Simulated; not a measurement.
Program: an electronic-structure code. Geometries: PBE0-D4/def2-TZVP. ΔE: electronic, gas phase. CCSD(T)/CBS is the MP2 limit (def2-TZVPP, def2-QZVPP) plus CCSD(T) − MP2 in def2-TZVPP, frozen cores. This one scheme is used for every species. DFT in def2-TZVPP. For Ga outer-core shells are correlated without core-valence functions, which leaves a few kJ/mol of doubt a bond. Scalar relativity is left out up to krypton. Each species was taken in one conformer, which may not be the lowest. Close contacts that the SMILES don't draw, and that count in the energies: O···Ga 2.13 Å in `B[CH]([GaH2])CO`; Ga···S 2.53 Å in `S[PH][GaH2]`.

`B[CH]([GaH2])CO` + `PS` → `S[PH][GaH2]` + `BCCO`  (ligand exchange at a Ga–C bond)

`B[CH]([GaH2])CO`:

```xyz
13

B     0.213    0.481   -1.715
C    -0.332   -0.457   -0.692
Ga    1.371   -0.326    0.545
C    -1.219    0.000    0.426
O    -0.443   -0.217    1.663
H     0.054    1.667   -1.593
H     0.885    0.076   -2.624
H    -0.382   -1.527   -0.895
H     2.015   -1.708    0.895
H     2.068    1.055    0.799
H    -1.440    1.067    0.346
H    -2.149   -0.564    0.522
H    -0.640    0.455    2.323
```

`PS`:

Z-matrix (Å, degrees):
```
P
S 1 2.116
H 1 1.419 2 97.5
H 1 1.419 2 97.4 3 -94.1
H 2 1.342 1 94.4 3 -132.7
```

`S[PH][GaH2]`:

```xyz
7

S    -1.408    0.271   -0.540
P     0.241    1.497    0.242
Ga    0.747   -0.795    0.232
H    -2.086    0.218    0.619
H     0.698    1.740   -1.081
H     0.412   -1.519    1.574
H     1.395   -1.411   -1.046
```

`BCCO`:

```xyz
11

B    -0.935   -0.136    1.432
C    -0.236    0.455    0.181
C     0.608   -0.479   -0.663
O     1.393    0.185   -1.633
H    -0.636   -1.213    1.867
H    -1.757    0.508    2.017
H     0.418    1.237    0.613
H    -0.945    1.024   -0.435
H    -0.032   -1.237   -1.136
H     1.317   -1.015   -0.028
H     0.805    0.672   -2.215
```

```tsv
species	B2PLYP energy (Eh)
`B[CH]([GaH2])CO`	-2105.47867
`PS`	-741.11918
`S[PH][GaH2]`	-2666.21291
`BCCO`	-180.38061
```

Q: Work out ΔE.

A: ΔE = (-2666.21291) + (-180.38061) − (-2105.47867) − (-741.11918) = 0.00433 Eh = +11.4 kJ/mol. CCSD(T)/CBS gives +12.5 kJ/mol.

Largest T1 diagnostic among the species: 0.014.

In def2-TZVPP, CCSD(T) changes the Hartree–Fock value by +11.1 kJ/mol (the triples alone add +0.7 kJ/mol) and MP2 changes it by +13.7 kJ/mol. The D4 term adds +3.7 kJ/mol with B3LYP and +2.1 kJ/mol with PBE0; it sums over pairs of atoms, weighted by their polarisabilities, and B3LYP, whose exchange is more repulsive, gets the larger term.

B3LYP here is the variant with VWN-RPA as its local correlation; programs differ in this.

Wall times of runs on species here (5 to 13 atoms): PBE0-D4/def2-TZVPP single point (4 runs), 1.1 to 2.4 s each on 2 threads, plus one NVIDIA H100 GPU for one of the runs; MP2/def2-QZVPP single point (3 runs), 7.5 to 15 s each on 2 threads, plus one NVIDIA H100 GPU for one of the runs; CCSD(T)/def2-TZVPP single point (4 runs), 4.2 to 72 s each on 2 threads, plus one NVIDIA H100 GPU for one of the runs; PBE0-D4/def2-TZVP relaxation (4 runs), 6 to 39 s each on 2 threads, plus one NVIDIA H100 GPU for one of the runs; PBE0-D4/def2-TZVP vibrational analysis (3 runs), 20 to 74 s each on 2 threads; CCSD(T)/def2-QZVPP single point, 47 s on 2 threads. They ran on various AMD EPYC, Arm Neoverse and Intel Xeon processors. The hosts and some GPUs were shared, and the program was a development build.
